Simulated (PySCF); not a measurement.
**A small calculation by hand: refractive index and permittivity of the vapour**

In(F)(OH)2(OH2) (FH₄InO₃), SMILES O.[OH][In]([OH])[F] (of its parts, which are bonded in the computed structure), neutral, multiplicity 1.

Geometry optimised at B3LYP-D3(BJ)/def2-SVP. The structure was generated by enumeration; whether it is a known compound was not checked. The def2 effective core potentials stand for the cores of In; spin–orbit coupling is left out. Other conformers were not sampled.

PBE/def2-TZVP run with PySCF gives a mean static polarisability of 49.7 bohr³ and a dipole moment of 1.49 D. Take an ideal gas at 298.15 K and 0.1 bar, whether or not the substance is that volatile.

Question: Work out n − 1 in the optical limit and the static ε − 1.

Answer: 
Polarisability volume α' = 49.7 × 0.148185 = 7.36 Å³. Number density N = p/kT = 2.43e-6 Å⁻³.
Dilute limit of Lorentz–Lorenz: n − 1 = 2π N α' = 0.00011.
Orientation term of Debye: μ²/(3kT) = 8.098 Å³ × μ²(D²) = 17.98 Å³.
ε − 1 = 4π N (α' + μ²/3kT) = 0.00077. Orientation of the dipole supplies 71 % of the static response; it can't follow optical fields. Vibrational polarisation and dispersion are left out.
